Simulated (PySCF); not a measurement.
Work out the structure from these simulated measurements.

Elements present: C, H and Si. Monoisotopic mass: 90.0321 u.

* Valence photoelectron: vertical ionisation energy: 9.69 eV [ΔSCF B3LYP/def2-SVPD]
* Rotational structure: rotational constants A, B, C: 5.026, 2.684, 1.991 GHz [PBE0-D3(BJ)/def2-SVP]
* 13C NMR: chemical shifts (computed TMS as zero) by class: -3.9 (2 C) ppm [GIAO B3LYP/pcSseg-1]
* Dipole: 1.10 D [B3LYP/def2-SVPD]
* XPS: Si2p3/2 106.1, Si2p3/2 106.2, C1s 290.1 (×2), Si1s 1845.8, Si1s 1845.9 eV [ΔSCF SCAN, pcX-2 on the ionised atom, pcseg-1 elsewhere, spin-free X2C, 2p3/2 from a spin–orbit splitting computed afterwards within the 2p shell]
* 1H NMR: chemical shifts (computed TMS as zero) by class: 4.12 (1 H), 3.31 (3 H), 0.27 (6 H) ppm [GIAO B3LYP/pcSseg-1]
* Triplet: lowest triplet excitation (Tamm–Dancoff): 6.16 eV [TDA B3LYP/def2-SVPD]

The electronic properties come from PySCF, for the isolated species, density fitting. Levels stand in brackets. Geometry: PBE0-D3(BJ)/def2-SVP; no solvent, vibrations or thermal averaging. NMR values are class means; diastereotopic atoms form classes of their own.

**Question.** Which formula fits the mass and the elements?

**Answer.** C2H10Si2 (calculated 90.0321). No other formula that holds each of these elements comes within 0.0003 u with a fitting electron parity and a possible valence count.

**Question.** Give a SMILES that accounts for the data.

**Answer.** 2 carbons fall into 1 class: carbon bonded to Si and 3 H (-3.9 ppm, 2 C). Hydrogen classes from least to most shielded: 1 H on a silicon bonded to 2 C, Si and H (4.12 ppm), 3 H on a silicon bonded to Si and 3 H (3.31 ppm), 6 H on 2 like atoms (carbon bonded to Si and 3 H) (0.27 ppm). The core levels belong to: Si2p3/2 106.1 eV, silicon bonded to 2 C, Si and H; Si2p3/2 106.2 eV, silicon bonded to Si and 3 H; C1s 290.1 eV, carbon bonded to Si and 3 H; Si1s 1845.8 eV, silicon bonded to 2 C, Si and H; Si1s 1845.9 eV, silicon bonded to Si and 3 H. By its constants the optimised geometry is an asymmetric top. Structure: SiHMe2(SiH3), `[H][Si](C)(C)[SiH3]`. Computed isomers that give other values at the same levels: `CC[SiH2][SiH3]` (rotational constant A: 6.175 GHz; this holds for the one conformer computed); `[SiH3]CC[SiH3]` (core binding energies: Si2p3/2 106.6 (×2), C1s 290.4 (×2), Si1s 1846.3 (×2) eV). The assignments are read from this structure; whether some other isomer fits the data as well wasn't checked.

Cost: 6 timed runs behind this (inputs of 14 atoms) took 6.9 to 79 s of wall time each (median 21 s), on one thread of Arm Neoverse V1 or Arm Neoverse V2 (where recorded). For example: B3LYP/pcSseg-1 NMR shielding, 6.9 s; PBE0-D3(BJ)/def2-SVP geometry optimisation (2 runs), 21 to 48 s each; TDDFT B3LYP/def2-SVPD, 79 s. The times give a sense of scale, and aren't a controlled comparison. Some hosts were shared with other jobs, which can slow a run.
